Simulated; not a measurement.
PBE against PBE0 for [Zn(Et)]+ (SMILES C[CH2][Zn+]). Each level is taken at its own relaxed geometries (where no basis is named, def2-TZVP; DFT functionals carry a dispersion term only where D3 is named).

The structure compared is the lowest at PBE0 among those that both levels reach and that pass the checks made (modes over 15 cm⁻¹, clear bonding, no singlet with degenerate open orbitals and, where defined, T1 under 0.022 for singlets or 0.03 for open shells and <S²> within 0.1 of the pure value). Its geometry at PBE0:

```xyz
8

Zn     1.1598     1.5498     1.2243
C      0.6317    -0.1449     0.2254
C     -0.7380    -0.0649    -0.3678
H      0.7597    -0.8684     1.0321
H      1.4571    -0.1903    -0.4869
H     -0.8391     0.7094    -1.1275
H     -1.5288     0.0383     0.3745
H     -0.9023    -1.0288    -0.8739
```
Charge +1, spin multiplicity 1.

```json
[
 {"quantity": "mean C–C bond of the singlet (Å)", "PBE": "1.495", "r2SCAN": "1.495", "PBE0": "1.495", "PBE − PBE0": "0.000"},
 {"quantity": "mean C–H bond of the singlet (Å)", "PBE": "1.100", "r2SCAN": "1.093", "PBE0": "1.092", "PBE − PBE0": "+0.008"},
 {"quantity": "mean C–Zn bond of the singlet (Å)", "PBE": "2.059", "r2SCAN": "2.028", "PBE0": "2.037", "PBE − PBE0": "+0.022"},
 {"quantity": "highest mode of the singlet (cm⁻¹)", "PBE": "3098", "r2SCAN": "3162", "PBE0": "3180", "PBE − PBE0": "-82"},
 {"quantity": "harmonic zero-point energy of the singlet (kcal/mol)", "PBE": "39.03", "r2SCAN": "40.05", "PBE0": "40.28", "PBE − PBE0": "-1.25"}
]
```

Singlets are unrestricted at PBE, r2SCAN, PBE0. Only some starts were tried; other isomers or loose complexes may lie lower. Multiplicity 3 is left out (borderline bonding at PBE0). Modes are matched by rank, not by symmetry. 

PBE0 is itself an approximate functional, so these are differences between two approximations. Differences are taken before rounding.
Like structures have the same bonds, angles within 12° and torsions within 30°; open shells and d-metal species must also agree within 0.045 Å and 12 % in the top mode, and such a diatomic may not be both longer by over 0.015 Å and stiffer by over 3 % at one level, to screen out the grossest mismatches of electronic state.
Bonds are judged by distance (1.2 times the sum of covalent radii, 1.32 for bridging hydrogen, 1.5 where pieces are held stiffly; atoms across a flat four-ring of two O, N, S or halogen bridges, and doubly bridged s-block atoms, are not joined).
